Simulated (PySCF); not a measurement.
PySCF input for naphthalene (C10H8), SMILES c1cccc2ccccc12, PBE/def2-SVP. Geometry: r2SCAN-D4/def2-SVP.

```python
import numpy as np
from pyscf import gto, scf, dft, lo
from pyscf.data import radii
from pyscf.prop.polarizability import rks as pol

mol = gto.M(
    atom='''
    C     0.00000000    2.43672695   -0.70841757
    C     0.00000000    2.43672694    0.70841757
    C     0.00000000    1.24467838    1.40502660
    C     0.00000000    0.00000000    0.71886135
    C     0.00000000   -1.24467838    1.40502660
    C     0.00000000   -2.43672695    0.70841757
    C     0.00000000   -2.43672694   -0.70841757
    C     0.00000000   -1.24467838   -1.40502660
    C     0.00000000   -0.00000000   -0.71886135
    C     0.00000000    1.24467838   -1.40502660
    H     0.00000000    3.38753273   -1.24938708
    H     0.00000000    3.38753273    1.24938710
    H     0.00000000    1.24113006    2.49977855
    H     0.00000000   -1.24113007    2.49977855
    H     0.00000000   -3.38753273    1.24938708
    H     0.00000000   -3.38753273   -1.24938710
    H     0.00000000   -1.24113006   -2.49977855
    H     0.00000000    1.24113007   -2.49977855
    ''',
    basis='def2-SVP',
    charge=0,
    spin=0,
    symmetry=True,
    max_memory=1600,
    verbose=4,
)
mf = dft.RKS(mol, xc='pbe').density_fit(auxbasis='def2-universal-jkfit')
mf.grids.level = 3
mf.conv_tol = 1e-10
mf.max_cycle = 100
mf.kernel()
mf.analyze()

# [left out here: the lines that compute and print the populations, bond orders and multipoles]
```

Output:

```
[...]
MO #128 (B1g #8), energy= 1.71801038968599 occ= 0
MO #129 (Ag #27), energy= 1.72041765194735 occ= 0
MO #130 (B1u #25), energy= 1.73164354668572 occ= 0
MO #131 (B3g #22), energy= 1.73754071419073 occ= 0
MO #132 (B2u #24), energy= 1.75663408311984 occ= 0
MO #133 (B1u #26), energy= 1.84974423999335 occ= 0
MO #134 (Ag #28), energy= 1.85061640098772 occ= 0
MO #135 (Au #8), energy= 1.86381215264514 occ= 0
MO #136 (B1g #9), energy= 1.87626250669115 occ= 0
MO #137 (B3u #11), energy= 1.87764820768914 occ= 0
MO #138 (Ag #29), energy= 1.9022708119348 occ= 0
MO #139 (B2u #25), energy= 1.90292328644303 occ= 0
MO #140 (B3g #23), energy= 1.96387222781154 occ= 0
MO #141 (B2g #10), energy= 1.96857821828878 occ= 0
MO #142 (B1u #27), energy= 2.02099797282804 occ= 0
MO #143 (B2u #26), energy= 2.03708749831223 occ= 0
MO #144 (B3g #24), energy= 2.0418312760654 occ= 0
MO #145 (Ag #30), energy= 2.04232701581369 occ= 0
MO #146 (B1u #28), energy= 2.05285986611752 occ= 0
MO #147 (B3u #12), energy= 2.08684854759655 occ= 0
MO #148 (B3g #25), energy= 2.1141052354613 occ= 0
MO #149 (B2u #27), energy= 2.11810693042635 occ= 0
MO #150 (B2g #11), energy= 2.15846871578009 occ= 0
MO #151 (B1u #29), energy= 2.20323894752302 occ= 0
MO #152 (B1g #10), energy= 2.20940153010394 occ= 0
MO #153 (Au #9), energy= 2.21665330718532 occ= 0
MO #154 (Ag #31), energy= 2.27379218152321 occ= 0
MO #155 (B3u #13), energy= 2.27917349833471 occ= 0
MO #156 (B3g #26), energy= 2.28627841763448 occ= 0
MO #157 (B1g #11), energy= 2.32372691460412 occ= 0
MO #158 (B2g #12), energy= 2.36993237521095 occ= 0
MO #159 (Au #10), energy= 2.41920915517632 occ= 0
MO #160 (B1u #30), energy= 2.44714717807796 occ= 0
MO #161 (B2u #28), energy= 2.49203064696745 occ= 0
MO #162 (B3g #27), energy= 2.50791242125682 occ= 0
MO #163 (Ag #32), energy= 2.55190853844347 occ= 0
MO #164 (Au #11), energy= 2.55348001731206 occ= 0
MO #165 (B2g #13), energy= 2.58670870076997 occ= 0
MO #166 (B2u #29), energy= 2.63333006381617 occ= 0
MO #167 (B2u #30), energy= 2.64729335311821 occ= 0
MO #168 (Ag #33), energy= 2.65608690773491 occ= 0
MO #169 (B1u #31), energy= 2.6705191386125 occ= 0
MO #170 (B3g #28), energy= 2.70629943105612 occ= 0
MO #171 (Ag #34), energy= 2.79813726777041 occ= 0
MO #172 (B1u #32), energy= 2.8097362855421 occ= 0
MO #173 (B1u #33), energy= 2.83630499742195 occ= 0
MO #174 (B3g #29), energy= 2.88790253563437 occ= 0
MO #175 (B3g #30), energy= 3.00256613624305 occ= 0
MO #176 (B2u #31), energy= 3.017412645631 occ= 0
MO #177 (Ag #35), energy= 3.04757451420219 occ= 0
MO #178 (B1u #34), energy= 3.16027139767531 occ= 0
MO #179 (B1u #35), energy= 3.44549692714597 occ= 0
MO #180 (B3g #31), energy= 3.56056878038717 occ= 0
 ** Mulliken pop on meta-lowdin orthogonal AOs  **
 ** Mulliken pop  **
pop of  0 C 1s            1.99982
pop of  0 C 2s            0.97118
pop of  0 C 3s            0.00524
pop of  0 C 2px           1.00070
pop of  0 C 2py           1.07497
pop of  0 C 2pz           1.03724
pop of  0 C 3px           0.00122
pop of  0 C 3py           0.00616
pop of  0 C 3pz           0.00663
pop of  0 C 3dxy          0.00038
pop of  0 C 3dyz          0.00105
pop of  0 C 3dz^2         0.00103
pop of  0 C 3dxz          0.00053
pop of  0 C 3dx2-y2       0.00113
pop of  1 C 1s            1.99982
pop of  1 C 2s            0.97118
pop of  1 C 3s            0.00524
pop of  1 C 2px           1.00070
pop of  1 C 2py           1.07497
pop of  1 C 2pz           1.03724
pop of  1 C 3px           0.00122
pop of  1 C 3py           0.00616
pop of  1 C 3pz           0.00663
pop of  1 C 3dxy          0.00038
pop of  1 C 3dyz          0.00105
pop of  1 C 3dz^2         0.00103
pop of  1 C 3dxz          0.00053
pop of  1 C 3dx2-y2       0.00113
pop of  2 C 1s            1.99982
pop of  2 C 2s            0.97425
pop of  2 C 3s            0.00529
pop of  2 C 2px           1.00074
pop of  2 C 2py           1.02668
pop of  2 C 2pz           1.08143
pop of  2 C 3px           0.00127
pop of  2 C 3py           0.00671
pop of  2 C 3pz           0.00581
pop of  2 C 3dxy          0.00061
pop of  2 C 3dyz          0.00107
pop of  2 C 3dz^2         0.00095
pop of  2 C 3dxz          0.00027
pop of  2 C 3dx2-y2       0.00111
pop of  3 C 1s            1.99982
pop of  3 C 2s            0.93798
pop of  3 C 3s            0.00574
pop of  3 C 2px           0.98556
pop of  3 C 2py           1.02911
pop of  3 C 2pz           1.02056
pop of  3 C 3px           0.00070
pop of  3 C 3py           0.00456
pop of  3 C 3pz           0.00488
pop of  3 C 3dxy          0.00069
pop of  3 C 3dyz          0.00091
pop of  3 C 3dz^2         0.00099
pop of  3 C 3dxz          0.00048
pop of  3 C 3dx2-y2       0.00112
pop of  4 C 1s            1.99982
pop of  4 C 2s            0.97425
pop of  4 C 3s            0.00529
pop of  4 C 2px           1.00074
pop of  4 C 2py           1.02668
pop of  4 C 2pz           1.08143
pop of  4 C 3px           0.00127
pop of  4 C 3py           0.00671
pop of  4 C 3pz           0.00581
pop of  4 C 3dxy          0.00061
pop of  4 C 3dyz          0.00107
pop of  4 C 3dz^2         0.00095
pop of  4 C 3dxz          0.00027
pop of  4 C 3dx2-y2       0.00111
pop of  5 C 1s            1.99982
pop of  5 C 2s            0.97118
pop of  5 C 3s            0.00524
pop of  5 C 2px           1.00070
pop of  5 C 2py           1.07497
pop of  5 C 2pz           1.03724
pop of  5 C 3px           0.00122
pop of  5 C 3py           0.00616
pop of  5 C 3pz           0.00663
pop of  5 C 3dxy          0.00038
pop of  5 C 3dyz          0.00105
pop of  5 C 3dz^2         0.00103
pop of  5 C 3dxz          0.00053
pop of  5 C 3dx2-y2       0.00113
pop of  6 C 1s            1.99982
pop of  6 C 2s            0.97118
pop of  6 C 3s            0.00524
pop of  6 C 2px           1.00070
pop of  6 C 2py           1.07497
pop of  6 C 2pz           1.03724
pop of  6 C 3px           0.00122
pop of  6 C 3py           0.00616
pop of  6 C 3pz           0.00663
pop of  6 C 3dxy          0.00038
pop of  6 C 3dyz          0.00105
pop of  6 C 3dz^2         0.00103
pop of  6 C 3dxz          0.00053
pop of  6 C 3dx2-y2       0.00113
pop of  7 C 1s            1.99982
pop of  7 C 2s            0.97425
pop of  7 C 3s            0.00529
pop of  7 C 2px           1.00074
pop of  7 C 2py           1.02668
pop of  7 C 2pz           1.08143
pop of  7 C 3px           0.00127
pop of  7 C 3py           0.00671
pop of  7 C 3pz           0.00581
pop of  7 C 3dxy          0.00061
pop of  7 C 3dyz          0.00107
pop of  7 C 3dz^2         0.00095
pop of  7 C 3dxz          0.00027
pop of  7 C 3dx2-y2       0.00111
pop of  8 C 1s            1.99982
pop of  8 C 2s            0.93798
pop of  8 C 3s            0.00574
pop of  8 C 2px           0.98556
pop of  8 C 2py           1.02911
pop of  8 C 2pz           1.02056
pop of  8 C 3px           0.00070
pop of  8 C 3py           0.00456
pop of  8 C 3pz           0.00488
pop of  8 C 3dxy          0.00069
pop of  8 C 3dyz          0.00091
pop of  8 C 3dz^2         0.00099
pop of  8 C 3dxz          0.00048
pop of  8 C 3dx2-y2       0.00112
pop of  9 C 1s            1.99982
pop of  9 C 2s            0.97425
pop of  9 C 3s            0.00529
pop of  9 C 2px           1.00074
pop of  9 C 2py           1.02668
pop of  9 C 2pz           1.08143
pop of  9 C 3px           0.00127
pop of  9 C 3py           0.00671
pop of  9 C 3pz           0.00581
pop of  9 C 3dxy          0.00061
pop of  9 C 3dyz          0.00107
pop of  9 C 3dz^2         0.00095
pop of  9 C 3dxz          0.00027
pop of  9 C 3dx2-y2       0.00111
pop of  10 H 1s           0.88428
pop of  10 H 2s           0.00775
pop of  10 H 2px          0.00028
pop of  10 H 2py          0.00083
pop of  10 H 2pz          0.00033
pop of  11 H 1s           0.88428
pop of  11 H 2s           0.00775
pop of  11 H 2px          0.00028
pop of  11 H 2py          0.00083
pop of  11 H 2pz          0.00033
pop of  12 H 1s           0.88779
pop of  12 H 2s           0.00745
pop of  12 H 2px          0.00029
pop of  12 H 2py          0.00006
pop of  12 H 2pz          0.00110
pop of  13 H 1s           0.88779
pop of  13 H 2s           0.00745
pop of  13 H 2px          0.00029
pop of  13 H 2py          0.00006
pop of  13 H 2pz          0.00110
pop of  14 H 1s           0.88428
pop of  14 H 2s           0.00775
pop of  14 H 2px          0.00028
pop of  14 H 2py          0.00083
pop of  14 H 2pz          0.00033
pop of  15 H 1s           0.88428
pop of  15 H 2s           0.00775
pop of  15 H 2px          0.00028
pop of  15 H 2py          0.00083
pop of  15 H 2pz          0.00033
pop of  16 H 1s           0.88779
pop of  16 H 2s           0.00745
pop of  16 H 2px          0.00029
pop of  16 H 2py          0.00006
pop of  16 H 2pz          0.00110
pop of  17 H 1s           0.88779
pop of  17 H 2s           0.00745
pop of  17 H 2px          0.00029
pop of  17 H 2py          0.00006
pop of  17 H 2pz          0.00110
 [note: PySCF takes these on meta-Lowdin orbitals]
 ** Mulliken atomic charges  **
charge of    0C =     -0.10729
charge of    1C =     -0.10729
charge of    2C =     -0.10599
charge of    3C =      0.00690
charge of    4C =     -0.10599
charge of    5C =     -0.10729
charge of    6C =     -0.10729
charge of    7C =     -0.10599
charge of    8C =      0.00690
charge of    9C =     -0.10599
charge of   10H =      0.10653
charge of   11H =      0.10653
charge of   12H =      0.10331
charge of   13H =      0.10331
charge of   14H =      0.10653
charge of   15H =      0.10653
charge of   16H =      0.10331
charge of   17H =      0.10331
Dipole moment(X, Y, Z, Debye):  0.00000, -0.00000,  0.00000
Mulliken charges [ 0.0156  0.0156 -0.0203  0.0695 -0.0203  0.0156  0.0156 -0.0203  0.0695
 -0.0203 -0.0077 -0.0077 -0.0224 -0.0224 -0.0077 -0.0077 -0.0224 -0.0224] spin [0. 0. 0. 0. 0. 0. 0. 0. 0. 0. 0. 0. 0. 0. 0. 0. 0. 0.]
lowdin charges [-0.0316 -0.0316 -0.0199 -0.0192 -0.0199 -0.0316 -0.0316 -0.0199 -0.0192
 -0.0199  0.0313  0.0313  0.0299  0.0299  0.0313  0.0313  0.0299  0.0299] spin [0. 0. 0. 0. 0. 0. 0. 0. 0. 0. 0. 0. 0. 0. 0. 0. 0. 0.]
meta_lowdin charges [-0.1073 -0.1073 -0.106   0.0069 -0.106  -0.1073 -0.1073 -0.106   0.0069
 -0.106   0.1065  0.1065  0.1033  0.1033  0.1065  0.1065  0.1033  0.1033] spin [0. 0. 0. 0. 0. 0. 0. 0. 0. 0. 0. 0. 0. 0. 0. 0. 0. 0.]
IAO charges [-0.1447 -0.1447 -0.1405  0.0017 -0.1405 -0.1447 -0.1447 -0.1405  0.0017
 -0.1405  0.1443  0.1443  0.1401  0.1401  0.1443  0.1443  0.1401  0.1401] spin [0. 0. 0. 0. 0. 0. 0. 0. 0. 0. 0. 0. 0. 0. 0. 0. 0. 0.]
bond order C1-C2: Mayer 1.263, Wiberg (Lowdin) 1.353
bond order C2-C3: Mayer 1.465, Wiberg (Lowdin) 1.571
bond order C3-C4: Mayer 1.253, Wiberg (Lowdin) 1.304
bond order C4-C5: Mayer 1.253, Wiberg (Lowdin) 1.304
bond order C5-C6: Mayer 1.465, Wiberg (Lowdin) 1.571
bond order C6-C7: Mayer 1.263, Wiberg (Lowdin) 1.353
bond order C5-C8: Mayer 0.096, Wiberg (Lowdin) 0.118
bond order C7-C8: Mayer 1.465, Wiberg (Lowdin) 1.571
bond order C4-C9: Mayer 1.232, Wiberg (Lowdin) 1.232
bond order C8-C9: Mayer 1.253, Wiberg (Lowdin) 1.304
bond order C1-C10: Mayer 1.465, Wiberg (Lowdin) 1.571
bond order C3-C10: Mayer 0.096, Wiberg (Lowdin) 0.118
bond order C9-C10: Mayer 1.253, Wiberg (Lowdin) 1.304
bond order C1-H11: Mayer 0.975, Wiberg (Lowdin) 0.930
bond order C2-H12: Mayer 0.975, Wiberg (Lowdin) 0.930
bond order C3-H13: Mayer 0.979, Wiberg (Lowdin) 0.926
bond order C5-H14: Mayer 0.979, Wiberg (Lowdin) 0.926
bond order C6-H15: Mayer 0.975, Wiberg (Lowdin) 0.930
bond order C7-H16: Mayer 0.975, Wiberg (Lowdin) 0.930
bond order C8-H17: Mayer 0.979, Wiberg (Lowdin) 0.926
bond order C10-H18: Mayer 0.979, Wiberg (Lowdin) 0.926
dipole / D [ 0.  0. -0.] traceless quadrupole (Buckingham) / D A [[-11.1429   0.       0.    ]
 [  0.       5.8268   0.    ]
 [  0.       0.       5.3161]]
ESP charges [-0.1284 -0.1284 -0.2249  0.1754 -0.2249 -0.1284 -0.1284 -0.2249  0.1754
 -0.2249  0.1307  0.1307  0.1349  0.1349  0.1307  0.1307  0.1349  0.1349]
Isotropic polarizability 107.112110434
Polarizability anisotropy 102.521548395
```

Self-consistency was reached.

Cost: around 2.7 core-minutes (rough).
